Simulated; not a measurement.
Reactions of C₂H₁₀N₂Si, SMILES `CN[SiH2]NC`.

Program: an electronic-structure code. Geometries: PBE0-D4/def2-TZVP. ΔE: electronic, gas phase. CCSD(T)/CBS adds triple-zeta CCSD(T) − MP2 to the extrapolated MP2 energy (def2 sets, frozen cores). DFT in def2-TZVPP. def2 core potentials past Kr. For Ga, Ge, I outer-core shells are correlated without core-valence functions, which leaves a few kJ/mol of doubt a bond. Scalar relativity is left out up to krypton. Each species was taken in one conformer, which may not be the lowest.

```json
{"reaction": "`CN[SiH2]NC` + `[F][GaH][SH]` → `CN[SiH2]F` + `C[NH][GaH][SH]`", "PBE0-D4 (kcal/mol)": "-9.5", "CCSD/CBS(def2) (kcal/mol)": "-12.3", "MP2/CBS(def2) (kcal/mol)": "-12.6"}
{"reaction": "`CN[SiH2]NC` + `CC=N` → `CN[SiH3]` + `CNC(C)=N`", "PBE0-D4 (kcal/mol)": "9.2", "CCSD/CBS(def2) (kcal/mol)": "12.6", "MP2/CBS(def2) (kcal/mol)": "11.5"}
{"reaction": "`CN[SiH2]NC` + `C=C(Cl)I` → `CN[SiH2]Cl` + `C=C(I)NC`", "PBE0-D4 (kcal/mol)": "-24.5", "CCSD/CBS(def2) (kcal/mol)": "-22.5", "MP2/CBS(def2) (kcal/mol)": "-23.8"}
{"reaction": "`CN[SiH2]NC` + `OC(O)Cl` → `COC(O)Cl` + `CN[SiH2]N`", "PBE0-D4 (kcal/mol)": "1.2", "CCSD/CBS(def2) (kcal/mol)": "0.5", "MP2/CBS(def2) (kcal/mol)": "0.8"}
{"reaction": "`CN[SiH2]NC` + `O[SiH2][SiH](O)F` → `CO[SiH2][SiH](O)F` + `CN[SiH2]N`", "PBE0-D4 (kcal/mol)": "4.5", "CCSD/CBS(def2) (kcal/mol)": "3.7", "MP2/CBS(def2) (kcal/mol)": "4.6"}
{"reaction": "`CN[SiH2]NC` + `O=[CH][AlH][F]` → `CN[SiH2]C=O` + `C[NH][AlH][F]`", "PBE0-D4 (kcal/mol)": "-9.5", "CCSD/CBS(def2) (kcal/mol)": "-9.5", "MP2/CBS(def2) (kcal/mol)": "-9.5"}
{"reaction": "`CN[SiH2]NC` + `CC(=N)BO` → `C/N=C(\\C)BO` + `CN[SiH2]N`", "PBE0-D4 (kcal/mol)": "-3.9", "CCSD/CBS(def2) (kcal/mol)": "-3.6", "MP2/CBS(def2) (kcal/mol)": "-5.0"}
{"reaction": "`CN[SiH2]NC` + `Cl[CH2][GeH]([Cl])[Cl]` → `CN[SiH2]CCl` + `C[NH][GeH]([Cl])[Cl]`", "PBE0-D4 (kcal/mol)": "5.9", "CCSD/CBS(def2) (kcal/mol)": "6.2", "MP2/CBS(def2) (kcal/mol)": "6.4"}
{"reaction": "`CN[SiH2]NC` + `C[BH][AlH2]` → `CN[SiH2][AlH2]` + `CBNC`", "PBE0-D4 (kcal/mol)": "-28.4", "CCSD/CBS(def2) (kcal/mol)": "-25.6", "MP2/CBS(def2) (kcal/mol)": "-25.9"}
{"reaction": "`CN[SiH2]NC` + `O=C[SiH](O)O` → `CO[SiH](O)C=O` + `CN[SiH2]N`", "PBE0-D4 (kcal/mol)": "4.2", "CCSD/CBS(def2) (kcal/mol)": "3.6", "MP2/CBS(def2) (kcal/mol)": "4.6"}
```

Q: Give the CCSD(T)/CBS values in the same order. (An estimate is asked.)

A: Computed: -12.3, 12.2, -22.6, 0.5, 4.0, -9.5, -4.0, 6.0, -26.4, 3.9 kcal/mol.

Largest T1 diagnostic: 0.015, for `O=[CH][AlH][F]`.

Wall times of runs on species here (5 to 15 atoms): PBE0-D4/def2-TZVPP single point (28 runs), 1 to 8 s each on 2 to 4 threads, plus one NVIDIA H100 GPU for one of the runs; PBE0-D4/def2-TZVP relaxation (28 runs), 6 to 72 s each on 2 to 4 threads, plus one NVIDIA H100 GPU for one of the runs; CCSD(T)/def2-TZVPP single point (28 runs), 9 s to 19 min each on 2 to 4 threads, plus one NVIDIA H100 GPU for 2 of the runs; PBE0-D4/def2-TZVP vibrational analysis (19 runs), 29 s to 6 min each on 2 to 4 threads. They ran on various AMD EPYC, Arm Neoverse and Intel Xeon processors (where recorded). Some hosts and some GPUs were shared with other jobs. The program was a development build.
